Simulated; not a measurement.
Reactions of C4H7AlO (`[AlH2][CH]1C=COC1`).

Computed with an electronic-structure code on PBE0-D4/def2-TZVP structures; ΔE is electronic, products minus reactants. CCSD(T)/CBS adds triple-zeta CCSD(T) − MP2 to the extrapolated MP2 energy (def2 sets, frozen cores). Double bonds are as drawn, so ΔE can hold a change between cis and trans. For Br, Se outer-core shells are correlated without core-valence functions, which leaves a few kJ/mol of doubt a bond. Scalar relativity is left out up to krypton. One conformer a species, not always the lowest. Close contacts that the SMILES don't draw, and that count in the energies: H···Al 1.95 Å in `CB[NH][AlH2]`.

**Question.** Order these by ΔE at CCSD(T)/CBS, lowest first. (Estimate.)
A. `[AlH2][CH]1C=COC1` + `C[SeH]` → `C[Se][AlH2]` + `C1=COCC1`
B. `[AlH2][CH]1C=COC1` + `O[SiH2]S` → `[AlH2][O][SiH2]S` + `C1=COCC1`
C. `[AlH2][CH]1C=COC1` + `CC1C=C1` → `C[C]1([AlH2])C=C1` + `C1=COCC1`
D. `[AlH2][CH]1C=COC1` + `CCNC` → `CC[N](C)[AlH2]` + `C1=COCC1`
E. `[AlH2][CH]1C=COC1` + `CBN` → `CB[NH][AlH2]` + `C1=COCC1`
F. `[AlH2][CH]1C=COC1` + `C/C=C(\C)Br` → `C/C=[C](\[AlH2])Br` + `CC1C=COC1`

**Answer.** B (-167.0 kJ/mol), A (-128.4 kJ/mol), D (-96.1 kJ/mol), E (-81.5 kJ/mol), F (-14.6 kJ/mol), C (+13.0 kJ/mol).

Largest T1 diagnostic: 0.013, for `[AlH2][CH]1C=COC1`.

Wall-clock times of runs on species here (6 to 15 atoms): PBE0-D4/def2-TZVP relaxation (15 runs), 9.5 to 70 s each; PBE0-D4/def2-TZVP vibrational analysis (10 runs), 43 s to 3 min each. They ran on 2 to 4 threads of various AMD EPYC and Arm Neoverse processors (where recorded). Some hosts were shared, and the program was a development build.
